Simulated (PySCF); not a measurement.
Input for PySCF:
```python
from pyscf import gto, scf

mol = gto.Mole()
mol.atom = '''
    C    -1.78585187   -0.11350895    0.03121048
    Te    0.32967253    0.01682145   -0.00433466
    H    -2.16148071   -0.84754375   -0.69940252
    H    -2.16932593   -0.24143550    1.05604311
    H    -2.09705358    0.89531761   -0.31850103
'''
mol.basis = 'sto-3g'
mol.charge = 1
mol.verbose = 4
mol.build()

mf = scf.RHF(mol)
mf.kernel()
```

The input sets no spin, so PySCF runs CH3Te+ as a closed-shell singlet. The triplet, which was not run, is expected to lie lower. All values below are for the singlet, without relativistic effects.

Problem. What total energy does HF/STO-3G in PySCF give?

Solution. -6585.9985 Eh

Problem. Predict the HOMO-LUMO gap from HF/STO-3G.

Solution. 7.32 eV

Problem. What is the computed nuclear repulsion energy (HF/STO-3G)?

Solution. 118.1476 Eh

Problem. Estimate the HOMO energy that HF/STO-3G returns for this input.

Solution. -14.35 eV

Problem. Give the Mulliken (on the basis functions themselves) charges in atom order at the level HF/STO-3G.

Solution. C1 -0.30, Te2 0.88, H3 0.14, H4 0.14, H5 0.13

Problem. What number of basis functions does HF/STO-3G give?

Solution. 35
